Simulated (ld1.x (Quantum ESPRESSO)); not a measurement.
## Building the TM potential for Md (Z = 101) (PBE, scalar-relativistic).

ld1.x (Quantum ESPRESSO) 7.5 was run on this input:

```
&input
   title='Md', zed=101., rel=1, dft='PBE', iswitch=3,
   config='[Rn] 5f12 6d1 7s2 7p0',
   nld=4, rlderiv=4.05, eminld=-7.0, emaxld=5.0, deld=0.02
 /
 &inputp
   pseudotype=2, tm=.true., lloc=3,
   nlcc=.true., new_core_ps=.true.,
   file_pseudopw='Md.UPF', file_wfcaegen='ae.wfc', file_wfcncgen='nc.wfc', file_beta='beta', file_chi='chi'
 /
4
6S  1  0   2.00   0.00  1.45  1.45  0.0
6P  2  1   6.00   0.00  2.70  2.70  0.0
6D  3  2   1.00   0.00  3.75  3.75  0.0
5F  4  3  12.00   0.00  0.30  0.30  0.0
 &test
   configts(1)='5f12 6s2 6p6 6d1 7s2 7p0'
 /
```

Command:

```bash
ld1.x < Md.in > Md.out
```

The program printed (shortened: banner, matrices, multipoles, cross overlaps and the repeated all-electron block are left out):

```
[... start of the log left out ...]

      Wfc   6S  rcut= 1.433  Using Troullier-Martins method

      Wfc   6P  rcut= 2.677  Using Troullier-Martins method

      Wfc   6D  rcut= 3.706  Using Troullier-Martins method

       Warning: n=4, l=3 expected 0 nodes, found 1
       Setting wfc to zero for this iteration
       (This warning will only be printed once per wavefunction)

       Warning: n=2, l=0 expected 1 nodes, found 2
       Setting wfc to zero for this iteration
       (This warning will only be printed once per wavefunction)

     ------------------- End of pseudopotential generation -------------------

     Computing logarithmic derivative in   4.07002

       Warning: n=1, l=0 expected 0 nodes, found 2
       Setting wfc to zero for this iteration
       (This warning will only be printed once per wavefunction)

       Warning: n=2, l=1 expected 0 nodes, found 2
       Setting wfc to zero for this iteration
       (This warning will only be printed once per wavefunction)

     [... 2 repeated lines left out ...]
       (This warning will only be printed once per wavefunction)

 %%%%%%%%%%%%%%%%%%%%%%%%%%%%%%%%%%%%%%%%%%%%%%%%%%%%%%%%%%%%%%%%%%%%%%%%%%%%%%
     Error in routine run_pseudo (1):
     Errors in PS-KS equation
 %%%%%%%%%%%%%%%%%%%%%%%%%%%%%%%%%%%%%%%%%%%%%%%%%%%%%%%%%%%%%%%%%%%%%%%%%%%%%%

     stopping ...
```

The run stopped because the pseudo-atom solver did not find the valence states with the expected number of nodes, which is the usual sign of a ghost state.

The run took about 0.69 s on one core of a shared server CPU.
